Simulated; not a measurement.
Values are calculated unless marked as measured or tabulated.
Q: The mean radii <r> (bohr) of the occupied orbitals of an atom or ion are listed with their occupations. Code: a radial shooting solver on a logarithmic mesh with Libxc functionals. Model: scalar-relativistic Kohn-Sham, RPBE, spin-polarised, spherical densities, finite nucleus; Fermi nuclear charge, rms radius of each element as measured or else 0.836 A^(1/3) + 0.57 fm.

orbital  occ.      <r>
1s down     1  0.01260
1s up       1  0.01260
2s up       1  0.05284
2s down     1  0.05284
2p up       3  0.05000
2p down     3  0.04999
3s up       1   0.1365
3s down     1   0.1365
3p up       3   0.1419
3p down     3   0.1419
3d up       5   0.1295
3d down     5   0.1295
4s up       1   0.2938
4s down     1   0.2939
4p up       3   0.3188
4p down     3   0.3188
4d up       5   0.3298
4d down     5   0.3297
4f up       7   0.3214
4f down     7   0.3214
5s up       1   0.6019
5s down     1   0.6005
5p up       3   0.6802
5p down     3   0.6783
5d up       5   0.7887
5d down     5   0.7866
6s up       1    1.309
6s down     1    1.322
6p up       3    1.611
6p down     3    1.639
5f up       7    1.149
5f down     1    1.179

Name the element and its charge. Open shells, if any, are filled with parallel spins first.

A: Z = 97, berkelium, charge +3: Bk3+ in [Rn] 5f8. The 1s radius gives Z: for a bare nucleus <r> = (2 gamma + 1)/(2Z) with gamma = sqrt(1 - (Z/c)^2), 0.01244 bohr for Z = 97, and screening makes it slightly larger (0.01260 here). The occupations add up to 94, and the charge is Z minus that.

Cost: the calculation behind this took 0.38 s (wall time) on one thread (processor not recorded).
